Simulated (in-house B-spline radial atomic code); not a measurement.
Ionisation energies along the 84-electron series, configuration [Xe] 4f14 5d10 5f4 6s2, as differences of self-consistent energies. NIST's values go from ground level to ground level; the uncertainty of those that are theory runs from under 0.1 % in few-electron ions to several per cent in heavy many-electron ones. Computed with a radial B-spline atomic code at the basis-set limit: non-relativistic Hartree-Fock, average of the configuration, point nuclei.

For ions that NIST doesn't list, the configuration is carried over from the isoelectronic series.

This level leaves out relativity, spin-orbit splitting included, which matters for heavy ions.

```json
{"ion": "Es15+", "configuration after": "[Xe] 4f14 5d10 5f3 6s2", "ionisation energy (eV)": "286.3", "IE/(q+1)² (eV)": "1.1185", "tabulated value (eV)": "294", "tabulated kind": "tabulated theory", "computed minus tabulated (eV)": "-7.7"}
{"ion": "Fm16+", "configuration after": "[Xe] 4f14 5d10 5f3 6s2", "ionisation energy (eV)": "317.7", "IE/(q+1)² (eV)": "1.0994", "tabulated value (eV)": "326", "tabulated kind": "tabulated theory", "computed minus tabulated (eV)": "-8.3"}
{"ion": "Md17+", "configuration after": "[Xe] 4f14 5d10 5f3 6s2", "ionisation energy (eV)": "350.4", "IE/(q+1)² (eV)": "1.0815", "tabulated value (eV)": "360", "tabulated kind": "tabulated theory", "computed minus tabulated (eV)": "-9.6"}
{"ion": "No18+", "configuration after": "[Xe] 4f14 5d10 5f3 6s2", "ionisation energy (eV)": "384.3", "IE/(q+1)² (eV)": "1.0645", "tabulated value (eV)": "394", "tabulated kind": "tabulated theory", "computed minus tabulated (eV)": "-9.7"}
{"ion": "Lr19+", "configuration after": "[Xe] 4f14 5d10 5f3 6s2", "ionisation energy (eV)": "419.4", "IE/(q+1)² (eV)": "1.0485", "tabulated value (eV)": "431", "tabulated kind": "tabulated theory", "computed minus tabulated (eV)": "-11.6"}
{"ion": "Rf20+", "configuration after": "[Xe] 4f14 5d10 5f3 6s2", "ionisation energy (eV)": "455.7", "IE/(q+1)² (eV)": "1.0334", "tabulated value (eV)": "-", "tabulated kind": "-", "computed minus tabulated (eV)": "-"}
{"ion": "Db21+", "configuration after": "[Xe] 4f14 5d10 5f3 6s2", "ionisation energy (eV)": "493.3", "IE/(q+1)² (eV)": "1.0191", "tabulated value (eV)": "-", "tabulated kind": "-", "computed minus tabulated (eV)": "-"}
{"ion": "Sg22+", "configuration after": "[Xe] 4f14 5d10 5f3 6s2", "ionisation energy (eV)": "532.0", "IE/(q+1)² (eV)": "1.0057", "tabulated value (eV)": "-", "tabulated kind": "-", "computed minus tabulated (eV)": "-"}
```

Run times: 16 timed runs behind this took 0.08 to 0.17 s of wall time each (median 0.13 s), on one thread (processor not recorded).
